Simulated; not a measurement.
Relaxations of different proposals for one formula. Ga(Me)3, drawn as [CH3][Ga]([CH3])[CH3]. Multiplicity 1 throughout.

Atoms are numbered as in this geometry, which each start damages in one way:

```xyz
13

Ga    -0.0135     0.0047     0.0097
C     -1.4347    -1.4570    -0.1768
H     -1.1446    -2.1890    -0.9362
H     -2.3997    -1.0385    -0.4778
H     -1.5758    -2.0001     0.7619
C     -0.1611     1.7349    -1.0743
H      0.6216     1.7883    -1.8364
H     -0.0443     2.6126    -0.4317
H     -1.1268     1.8123    -1.5818
C      1.5851    -0.2742     1.2570
H      1.9881     0.6795     1.6094
H      2.3956    -0.8020     0.7456
H      1.3101    -0.8715     2.1314
```
Charge 0, spin multiplicity 1.

Level of theory: B3LYP (VWN5)/def2-TZVP, restricted as run.

```csv
,start,first stationary point,final structure,point group,ΔE (kcal/mol)
A,all coordinates scaled by 0.88,not proven a minimum,same bonds,C1,0.0
B,positions of Ga1 and C10 exchanged,minimum,C[CH](C)[GaH2],Cs,21.5
C,bond C10-H13 stretched by 0.9 A,very flat minimum,same bonds,C1,0.0
```

ΔE is the electronic energy of the final structure above the lowest one found. Bonds are judged by distance (1.2 times the sum of covalent radii, 1.32 for bridging hydrogen, 1.5 where pieces are held stiffly; atoms across a flat four-ring of two O, N, S or halogen bridges, and doubly bridged s-block atoms, are not joined). An optimiser finds the nearest stationary point, so a lower structure may exist.
B: The multiplicity was held at 1; other spin states were not compared, and one may lie lower.
